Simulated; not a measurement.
Born–Oppenheimer molecular dynamics of ClH3Sn (5 atoms, charge 0, multiplicity 1). It goes on from the last frame of an earlier run, with new velocities.

Level of theory: RKS PBE/def2-SVP.

```yaml
ensemble: NVT, Langevin thermostat
time_step: 0.5 fs
steps_asked: 250
set_temperature: 300 K
friction: 0.005 /fs
temperature_schedule: 62 steps to 300 K, then 188 steps to 600 K
seed: 601298
```

First frame:

```xyz
5
Properties=species:S:1:pos:R:3
Sn -0.043 0.001 0.012
H 0.032 -0.278 1.722
Cl 2.186 0.006 -0.764
H -0.632 1.413 -0.782
H -0.996 -1.421 -0.249
```

Problem. What does the run give?

Solution. All steps were run.

```yaml
steps_done: 250
time_covered: 125 fs
mean_temperature_over_the_second_half: 282 K
spread_of_the_potential_energy_over_the_second_half: 13.7 meV per atom
mean_potential_energy_of_the_second_half_above_the_start: -13.7 meV per atom
```

The schedule's set-point averaged 500 K over the second half and the system 282 K, so it lags behind the ramp. A run of 0.12 ps of so small a system gives no equilibrium averages.

Problem. What happens to the structure?

Solution. The same pairs are bonded in the first frame and the last. Pairs count as bonded within 1.25 times the sum of covalent radii (0.12 Å more for H–H). This is one draw of velocities; another would differ in detail.

Problem. How do temperature and energy run in time?

Solution. 
```json
{"time (fs)": "0.0", "T (K)": "240", "potential energy less start (eV)": "0.000"}
{"time (fs)": "4.0", "T (K)": "207", "potential energy less start (eV)": "0.011"}
{"time (fs)": "8.0", "T (K)": "400", "potential energy less start (eV)": "-0.124"}
{"time (fs)": "12.0", "T (K)": "356", "potential energy less start (eV)": "-0.096"}
{"time (fs)": "16.0", "T (K)": "333", "potential energy less start (eV)": "-0.088"}
{"time (fs)": "20.0", "T (K)": "240", "potential energy less start (eV)": "-0.031"}
{"time (fs)": "24.0", "T (K)": "140", "potential energy less start (eV)": "0.011"}
{"time (fs)": "28.0", "T (K)": "279", "potential energy less start (eV)": "-0.080"}
{"time (fs)": "32.0", "T (K)": "247", "potential energy less start (eV)": "-0.079"}
{"time (fs)": "36.0", "T (K)": "424", "potential energy less start (eV)": "-0.174"}
{"time (fs)": "40.0", "T (K)": "275", "potential energy less start (eV)": "-0.052"}
{"time (fs)": "44.0", "T (K)": "249", "potential energy less start (eV)": "-0.046"}
{"time (fs)": "48.0", "T (K)": "127", "potential energy less start (eV)": "0.008"}
{"time (fs)": "52.0", "T (K)": "182", "potential energy less start (eV)": "-0.028"}
{"time (fs)": "56.0", "T (K)": "316", "potential energy less start (eV)": "-0.087"}
{"time (fs)": "60.0", "T (K)": "339", "potential energy less start (eV)": "-0.115"}
{"time (fs)": "64.0", "T (K)": "452", "potential energy less start (eV)": "-0.180"}
{"time (fs)": "68.0", "T (K)": "286", "potential energy less start (eV)": "-0.037"}
{"time (fs)": "72.0", "T (K)": "253", "potential energy less start (eV)": "-0.016"}
{"time (fs)": "76.0", "T (K)": "111", "potential energy less start (eV)": "0.074"}
{"time (fs)": "80.0", "T (K)": "264", "potential energy less start (eV)": "-0.037"}
{"time (fs)": "84.0", "T (K)": "393", "potential energy less start (eV)": "-0.138"}
{"time (fs)": "88.0", "T (K)": "366", "potential energy less start (eV)": "-0.138"}
{"time (fs)": "92.0", "T (K)": "334", "potential energy less start (eV)": "-0.130"}
{"time (fs)": "96.0", "T (K)": "206", "potential energy less start (eV)": "-0.021"}
{"time (fs)": "100.0", "T (K)": "231", "potential energy less start (eV)": "-0.061"}
{"time (fs)": "104.0", "T (K)": "227", "potential energy less start (eV)": "-0.058"}
{"time (fs)": "108.0", "T (K)": "436", "potential energy less start (eV)": "-0.168"}
{"time (fs)": "112.0", "T (K)": "330", "potential energy less start (eV)": "-0.105"}
{"time (fs)": "116.0", "T (K)": "306", "potential energy less start (eV)": "-0.080"}
{"time (fs)": "120.0", "T (K)": "210", "potential energy less start (eV)": "-0.032"}
{"time (fs)": "124.0", "T (K)": "120", "potential energy less start (eV)": "0.040"}
```

Run time: 5 min on 1 thread of Arm Neoverse V1 (shared host), peak memory 0.097 GiB.
